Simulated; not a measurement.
Saddle point of CH5NOSi, closed shell (CH₅NOSi ([NH2][C]([O])[SiH3]) → CH₅NOSi ([NH][C]([OH])[SiH3]); bonds formed: H1–O5; bonds broken: H1–N2), PBE0-D4/def2-TZVP structure:

H1  (-0.920, 0.513, -1.914)
N2  (-0.218, -0.540, -1.532)
C3  (-0.292, 0.235, -0.489)
Si4  (0.408, 0.026, 1.262)
O5  (-0.971, 1.270, -0.833)
H6  (0.254, -1.432, -1.571)
H7  (1.345, 1.144, 1.516)
H8  (-0.724, 0.059, 2.216)
H9  (1.119, -1.274, 1.345)
(Å)

Energies are electronic, without zero-point energy. Barriers and step energies count from the start structure reached by relaxing down the imaginary mode; all methods use the PBE0-D4 structures, on which another method's saddle can fall below an end. Basis: def2-TZVPP, with def2-QZVPP for the basis limit; cores frozen in the correlated methods. B3LYP uses VWN-RPA correlation. Extrapolation: Hartree–Fock as exp(−7.88 √X), correlation as X^−2.97.

```json
{"method": "SPW92", "barrier (eV)": "1.548", "step energy (eV)": "0.503"}
{"method": "PBE-D4", "barrier (eV)": "1.713", "step energy (eV)": "0.510"}
{"method": "BLYP-D4", "barrier (eV)": "1.817", "step energy (eV)": "0.504"}
{"method": "r2SCAN-D4", "barrier (eV)": "?", "step energy (eV)": "0.499"}
{"method": "B97M-V", "barrier (eV)": "1.974", "step energy (eV)": "0.476"}
{"method": "PBE0-D4", "barrier (eV)": "1.882", "step energy (eV)": "0.489"}
{"method": "B3LYP-D4", "barrier (eV)": "1.942", "step energy (eV)": "0.490"}
{"method": "r2SCAN0-D4", "barrier (eV)": "1.954", "step energy (eV)": "0.481"}
{"method": "BHLYP-D4", "barrier (eV)": "?", "step energy (eV)": "0.472"}
{"method": "CAM-B3LYP-D4", "barrier (eV)": "?", "step energy (eV)": "0.480"}
{"method": "wB97X-V", "barrier (eV)": "1.952", "step energy (eV)": "0.470"}
{"method": "wB97M-V", "barrier (eV)": "1.910", "step energy (eV)": "0.436"}
{"method": "B2PLYP", "barrier (eV)": "1.903", "step energy (eV)": "0.470"}
{"method": "PBE-QIDH", "barrier (eV)": "1.920", "step energy (eV)": "0.462"}
{"method": "RPA on PBE", "barrier (eV)": "1.829", "step energy (eV)": "0.377"}
{"method": "HF", "barrier (eV)": "2.496", "step energy (eV)": "0.461"}
{"method": "MP2", "barrier (eV)": "1.813", "step energy (eV)": "0.420"}
{"method": "CCSD", "barrier (eV)": "1.999", "step energy (eV)": "0.385"}
{"method": "CCSD(T)", "barrier (eV)": "1.883", "step energy (eV)": "0.384"}
```

(1) Fill in the withheld barriers. (To be estimated.)

The T1 diagnostic stays at or below 0.020.

Answers

(1) Computed: r2SCAN-D4 1.838; CAM-B3LYP-D4 1.954; BHLYP-D4 2.145 eV. Each is the energy of the saddle less that of the start structure, by the same method.

For comparison, the barrier by CCSD(T) at an estimated basis limit (MP2 extrapolated from triple and quadruple zeta, plus CCSD(T) − MP2 in triple zeta) is 1.873 eV.

Labels in which every atom is bracketed show which atoms are joined, not bond orders.

For scale, one of the runs: CCSD(T)/def2-TZVPP, 205 basis functions, launched by `dft run in.yaml --threads 4 --pin off --events-out ev --progress --plain --max-ram 9574MiB`. The run took 38 s on 4 CPU threads of an Arm Neoverse V2 (shared host), with 2.7 GiB of host memory at its peak.
